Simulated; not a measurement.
Reaction (ligand exchange at the Si–C bond): `F/C(Cl)=C\[SiH3]` + `BNCC` → `BN([SiH3])CC` + `C=C(F)Cl`

Isolated molecules relaxed with PBE0-D4/def2-TZVP; ΔE leaves out vibrations. CBS: MP2 limit from def2 TZ/QZ plus the TZ coupled-cluster correction, frozen cores. DFT in def2-TZVPP. B3LYP here is the variant with VWN-RPA as its local correlation; programs differ in this. Each species was taken in one conformer, which may not be the lowest.

CCSD(T)/CBS gives -0.29 eV.

Problem. Another level gave -0.13 eV. Which?
A. PBE-D4/def2-TZVPP
B. B3LYP-D4/def2-TZVPP
C. PBE/def2-TZVPP
D. r2SCAN-D4/def2-TZVPP

Solution. C. PBE -0.13, B3LYP-D4 -0.26, PBE-D4 -0.17, r2SCAN-D4 -0.22 eV.

Largest T1 diagnostic among the species: 0.012.

From PBE to PBE0 (25 % exact exchange), in def2-TZVPP and without D4, ΔE moves by −0.04 eV. The D4 term adds −0.07 eV with B3LYP and −0.04 eV with PBE0; it sums over pairs of atoms, weighted by their polarisabilities, and B3LYP, whose exchange is more repulsive, gets the larger term.

CCSD(T)/CBS has its own doubt, a few kJ/mol and more with outer-core shells, so smaller differences from it don't rank the levels.

Wall-clock times of runs on species here (6 to 15 atoms): PBE-D4/def2-TZVPP single point (4 runs), 1.8 to 6 s each; PBE0-D4/def2-TZVP vibrational analysis (3 runs), 73 s to 7.2 min each. They ran on 2 to 4 threads of Arm Neoverse N1 or Arm Neoverse V2 (where recorded). Some hosts were shared, so the times are rough. The program was a development build.
